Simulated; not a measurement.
Stepwise reaction of `CO[SiH](O)O` with hydrogen chloride, as a gas-phase model of exchange steps in deposition or etching. ΔE in kJ/mol.

Computed with an electronic-structure code on PBE0-D4/def2-TZVP structures; ΔE is electronic, products minus reactants. CCSD(T)/CBS adds triple-zeta CCSD(T) − MP2 to the extrapolated MP2 energy (def2 sets, frozen cores). This one scheme is used for every species. DFT in def2-TZVPP. B3LYP here is the variant with VWN-RPA as its local correlation; programs differ in this. One conformer a species, not always the lowest.

```json
{"step": "1", "reaction": "`CO[SiH](O)O` + HCl → `CO[SiH](O)Cl` + H₂O", "PBE-D4": "-2.3", "B3LYP-D4": "5.0", "ωB97M-V": "4.4", "CCSD(T)/CBS": "2.9"}
```

(1) Give the row of step 2, `CO[SiH](O)Cl` + HCl → `CO[SiH](Cl)Cl` + H₂O. (Best estimate.)

(2) By hand: ΔE of the 2 steps together at CCSD(T)/CBS.

Answers

(1) Computed: 
```csv
step,reaction,PBE-D4,B3LYP-D4,ωB97M-V,CCSD(T)/CBS
2,`CO[SiH](O)Cl` + HCl → `CO[SiH](Cl)Cl` + H₂O,0.5,8.0,7.2,5.1
```

(2) (2.9) + (5.1) = 8.0 kJ/mol, or 4.0 kJ/mol a step.

In ΔE the steps differ by no more than 2.2 kJ/mol. PBE-D4 differs from CCSD(T)/CBS by -5.2 to -4.6 kJ/mol a step. Isolated molecules leave out the surface, adducts and barriers. Largest T1 diagnostic: 0.011.

Wall times of runs on species here (2 to 11 atoms): PBE-D4/def2-TZVPP single point (5 runs), 0.25 to 3 s each; PBE0-D4/def2-TZVP vibrational analysis (4 runs), 0.8 s to 2.6 min each. They ran on 2 to 4 threads of AMD EPYC 7R13 or Arm Neoverse V1 (where recorded). Some hosts were shared with other jobs. The program was a development build.
